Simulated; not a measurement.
Values are calculated unless marked as measured or tabulated.
All-electron atom: Fm7+ in [Hg] 5f(5/2: 6, 7/2: 2) 6p(1/2: 1, 3/2: 4) (not the ground configuration).

Code: a radial shooting solver on a logarithmic mesh with Libxc functionals. Model: Dirac Kohn-Sham, PBE, spin-unpolarised, spherical densities, finite nucleus; Fermi nuclear charge, rms radius 5.89 fm (estimated from 0.836 A^(1/3) + 0.57 fm).

Energy parts (hartree):
part                       energy
total                 -34868.5648
kinetic                44879.2244
electron-nucleus      -91676.0750
Hartree                12484.9659
exchange-correlation    -556.6801

Orbitals (lengths in bohr, moments of r in powers of bohr; r(90%) holds 90 % of the orbital's charge):
| orbital | occ. | eigenvalue (hartree) | r(90%) | <r> | <r^4> | small-component weight |
|---|---|---|---|---|---|---|
| 1s1/2 | 2 | -5227.393 | 0.0225 | 0.01201 | 1.242e-07 | 1.55e-01 |
| 2s1/2 | 2 | -1011.856 | 0.0789 | 0.04948 | 0.00001609 | 3.72e-02 |
| 2p1/2 | 2 | -980.2471 | 0.0677 | 0.03950 | 8.905e-06 | 3.75e-02 |
| 2p3/2 | 4 | -765.4125 | 0.0828 | 0.05089 | 0.00001968 | 3.05e-02 |
| 3s1/2 | 2 | -264.9680 | 0.192 | 0.1294 | 0.0005712 | 1.29e-02 |
| 3p1/2 | 2 | -250.1553 | 0.184 | 0.1208 | 0.0004749 | 1.29e-02 |
| 3p3/2 | 4 | -199.5845 | 0.212 | 0.1412 | 0.0008436 | 1.08e-02 |
| 3d3/2 | 4 | -176.2285 | 0.188 | 0.1211 | 0.0005221 | 1.07e-02 |
| 3d5/2 | 6 | -166.5117 | 0.196 | 0.1270 | 0.0006114 | 1.03e-02 |
| 4s1/2 | 2 | -73.53383 | 0.400 | 0.2791 | 0.01112 | 4.85e-03 |
| 4p1/2 | 2 | -66.61227 | 0.400 | 0.2759 | 0.01105 | 4.75e-03 |
| 4p3/2 | 4 | -52.87872 | 0.454 | 0.3147 | 0.01836 | 3.96e-03 |
| 4d3/2 | 4 | -41.93868 | 0.456 | 0.3083 | 0.01834 | 3.74e-03 |
| 4d5/2 | 6 | -39.49973 | 0.471 | 0.3194 | 0.02096 | 3.56e-03 |
| 4f5/2 | 6 | -25.08897 | 0.464 | 0.3020 | 0.01947 | 3.21e-03 |
| 4f7/2 | 8 | -24.41119 | 0.471 | 0.3073 | 0.02074 | 3.14e-03 |
| 5s1/2 | 2 | -19.89077 | 0.798 | 0.5665 | 0.1796 | 1.69e-03 |
| 5p1/2 | 2 | -17.01925 | 0.827 | 0.5828 | 0.2061 | 1.59e-03 |
| 5p3/2 | 4 | -13.43826 | 0.940 | 0.6623 | 0.3429 | 1.29e-03 |
| 5d3/2 | 4 | -9.20825 | 1.04 | 0.7195 | 0.5089 | 1.08e-03 |
| 5d5/2 | 6 | -8.66889 | 1.08 | 0.7454 | 0.5862 | 1.02e-03 |
| 5f5/2 | 6 | -3.92580 | 1.44 | 0.9448 | 1.834 | 6.36e-04 |
| 5f7/2 | 2 | -3.83403 | 1.47 | 0.9631 | 1.980 | 6.14e-04 |
| 6s1/2 | 2 | -5.72442 | 1.66 | 1.182 | 3.339 | 4.72e-04 |
| 6p1/2 | 1 | -4.77310 | 1.80 | 1.273 | 4.576 | 4.07e-04 |
| 6p3/2 | 4 | -4.03753 | 2.04 | 1.450 | 7.631 | 3.21e-04 |

The highest occupied level is 5f7/2 at -104.33 eV. The electron density at the nucleus is 1.218e+07 e/bohr^3. Summed over all electrons, <r^2> = 36.07 bohr^2, which gives a Langevin (diamagnetic) susceptibility term of -28.6 x 10^-6 cm^3/mol. The density falls to 0.001 e/bohr^3 at r = 2.87 bohr.

The run behind this took 0.24 s of wall time on one thread (processor not recorded).
